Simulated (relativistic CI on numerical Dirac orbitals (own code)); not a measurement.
Radial parameters of Pa⁷⁷⁺

Computed by Dirac-Coulomb-Breit CI, KLI orbitals optimised for each configuration, QED by a radiative potential, unscaled Slater integrals (own radial code, finite nucleus).

Slater integrals F^k, G^k are unscaled and averaged over j, outside the closed core [Ne]; ζ comes from projecting the Hamiltonian with its Breit term on Σ l·s of the shell.

- 3s2 3p2: F^2(3p,3p) = 688600, ζ(3p) = 5.3387e+06 cm⁻¹; <r>(3p) = 0.1395, <r^2>(3p) = 0.02269 (bohr units).
- 3s2 3p 3d: ζ(3p) = 5.337e+06, F^2(3p,3d) = 699900, G^1(3p,3d) = 724460, G^3(3p,3d) = 488820, ζ(3d) = 681420 cm⁻¹; <r>(3p) = 0.1396, <r^2>(3p) = 0.02271, <r>(3d) = 0.1252, <r^2>(3d) = 0.01808 (bohr units).
- 3s 3p3: F^2(3p,3p) = 688470, G^1(3s,3p) = 887660, ζ(3p) = 5.3391e+06 cm⁻¹; <r>(3s) = 0.1395, <r^2>(3s) = 0.02235, <r>(3p) = 0.1396, <r^2>(3p) = 0.0227 (bohr units).

Averages of the first 10 configurations, taken without configuration mixing, which lowers the lowest level and can move excited configurations by several eV; other configurations of the list can lie among them:

```
Configuration  Parity  States  Average energy above the lowest level (eV)
      3s2 3p2    even      15                                      1320.0
    3s2 3p 3d     odd      60                                      2075.9
       3s 3p3     odd      40                                      2230.6
      3s2 3d2    even      45                                      2843.5
          3p4    even      15                                      3172.1
    3s 3p2 3d    even     300                                      2973.0
      3p2 3d2    even     675                                      4641.9
    3s 3p 3d2     odd     540                                      3727.2
       3p3 3d     odd     200                                      3901.1
    3s2 3d 4s    even      20                                      6456.1
```

Run time: the calculation behind this took 1.2 s of wall time on one thread (processor not recorded).
